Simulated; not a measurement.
`[NH2][Al]([Cl])[CH2][SiH3]`, relaxed with RKS PBE-D4/def2-SVP from a rough embedded geometry. The force threshold is 0.03 eV/Å; the program also tests the step.

Charge 0, multiplicity 1.

Start:

```xyz
12

N     2.009    1.075   -0.718
Al    0.226    0.806   -1.182
Cl   -0.754    2.225   -2.516
C    -0.807   -0.653   -0.426
Si   -0.803   -0.633    1.441
H     2.573    0.165   -0.995
H     2.103    1.125    0.324
H    -0.317   -1.635   -0.751
H    -1.832   -0.673   -0.856
H    -1.426    0.635    1.829
H    -1.559   -1.771    1.945
H     0.585   -0.665    1.905
```

(1) How much energy does the relaxation release, and in how many steps? (An estimate is asked.)

(2) Which bonds change most? (Estimate.)

(3) Give the relaxed structure. (An estimate is asked.)

Results:

(1) The program gave: 16.66 kcal/mol, in 14 steps, 1 of them rejected.

(2) The program gave: N1–Al2 from 1.862 to 1.776 Å; N1–H6 from 1.106 to 1.022 Å; Al2–Cl3 from 2.180 to 2.124 Å; Si5–H11 from 1.456 to 1.509 Å.

(3) Computed: 
```xyz
12

N     1.926    0.918   -0.646
Al    0.274    0.637   -1.232
Cl   -0.399    1.870   -2.827
C    -0.886   -0.702   -0.410
Si   -0.858   -0.639    1.475
H     2.578    1.603   -1.034
H     2.358    0.422    0.137
H    -0.557   -1.714   -0.737
H    -1.927   -0.566   -0.774
H    -1.336    0.708    1.958
H    -1.724   -1.701    2.108
H     0.550   -0.834    1.982
```
